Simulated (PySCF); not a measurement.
PySCF input for Al2(mu-Br)2(H)4 (Al2Br2H4), SMILES [AlH2][Br].[AlH2][Br] (of the two monomers; the molecule is their bridged dimer), neutral, multiplicity 1, IEF-PCM-B3LYP/def2-SVP. The structure is a stationary point at PBE0-D3(BJ)/def2-SVP. The isomer is the one that the SMILES or the coordinates give; other isomers of the formula were not compared.

```python
import numpy as np
from pyscf import gto, scf, dft
from pyscf.solvent import pcm

mol = gto.M(
    atom='''
    Al    1.70859607   -0.00000000    0.01280516
    Al   -1.70859607   -0.00000000    0.01280516
    Br    0.00000000    1.78777906   -0.00593362
    H     2.41748706    0.00000000   -1.39618873
    H     2.38561003   -0.00000000    1.43739842
    Br    0.00000000   -1.78777906   -0.00593362
    H    -2.41748706    0.00000000   -1.39618873
    H    -2.38561004   -0.00000000    1.43739842
    ''',
    basis='def2-SVP',
    charge=0,
    spin=0,
    max_memory=1600,
    verbose=3,
)
mf = dft.RKS(mol, xc='b3lyp').density_fit(auxbasis='def2-universal-jkfit')
mf.grids.level = 3
mf.conv_tol = 1e-9
mf.max_cycle = 100
mf.kernel()
res = {}
for name, eps in {'water': 78.355, 'diethylether': 4.24, 'tetrahydrofuran': 7.4257}.items():
    s = mf.PCM()
    s.with_solvent.method, s.with_solvent.eps, s.with_solvent.lebedev_order = 'IEF-PCM', eps, 29
    s.kernel(mf.make_rdm1())
    res[name] = (s.e_tot, eps, s.dip_moment(), s.mo_energy, s.converged)
    print(f'{name}: electrostatic solvation free energy {(s.e_tot - mf.e_tot) * 627.509474:.3f} kcal/mol')
```

Log of the run:

```
converged SCF energy = -5635.02878263283

WARN: PCM is an experimental feature. It is still in testing.
Features and APIs may be changed in the future.

converged SCF energy = -5635.03512803163
Dipole moment(X, Y, Z, Debye):  0.00000,  0.00000, -0.01062
water: electrostatic solvation free energy -3.982 kcal/mol

WARN: PCM is an experimental feature. It is still in testing.
Features and APIs may be changed in the future.

converged SCF energy = -5635.03296250178
Dipole moment(X, Y, Z, Debye):  0.00000, -0.00000, -0.00957
diethylether: electrostatic solvation free energy -2.623 kcal/mol

WARN: PCM is an experimental feature. It is still in testing.
Features and APIs may be changed in the future.

converged SCF energy = -5635.03385590781
Dipole moment(X, Y, Z, Debye):  0.00000,  0.00000, -0.00998
tetrahydrofuran: electrostatic solvation free energy -3.184 kcal/mol
```

The calculation finished and met its thresholds.

Cost: about 100 core-seconds (a rough figure).
